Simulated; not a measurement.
Vertical ionisation energy (eV) of eight silicon and germanium compounds: PBE beside PBE0, computed with an electronic-structure code for isolated molecules in the bases named; differences from unrounded values. The eight are the first of their class met in an unordered collection, after screening for sound electronic states; none was chosen by its value. Functionals give these values as differences of separate SCF runs (ΔSCF), EOM-CCSD as a root; each molecule has one DFT geometry for both levels.

```
molecule                                                     basis   PBE0    PBE  difference
-------------------------------------------------------  ---------  -----  -----  ----------
Se(SeH)(OSiH3) (H₄OSe₂Si), SMILES [SiH3]O[Se][SeH]       def2-SVPD   8.99   8.78       -0.21
C2H9FOSi2, SMILES O[C@@H](C[SiH2]F)[SiH3]                def2-SVPD   9.78   9.44       -0.34
CH9ClOSi3, SMILES CO[Si@H]([SiH3])[SiH2]Cl               def2-SVPD   9.11   8.74       -0.38
C3H7NOSi, SMILES [SiH3]OCCC#N                            def2-SVPD  10.71  10.16       -0.55
CH5Ge2N, SMILES [CH]1=[N][GeH2][GeH2]1                   def2-SVPD   8.46   8.41       -0.06
C2H4FNOSi, SMILES [C@H](F)([SiH2]O)C#N                   def2-SVPD  10.99  10.47       -0.52
ClFH₅NSi₂, SMILES N[Si@@H](Cl)[SiH2]F                    def2-SVPD   9.99   9.56       -0.43
1-silylprop-2-en-1-one (C3H6OSi), SMILES [SiH3]C(C=C)=O  def2-SVPD   9.08   8.93       -0.15
```

PBE lies below PBE0 in 8 and above it in 0 of the eight; the mean signed difference is -0.33 and the largest -0.55 eV.
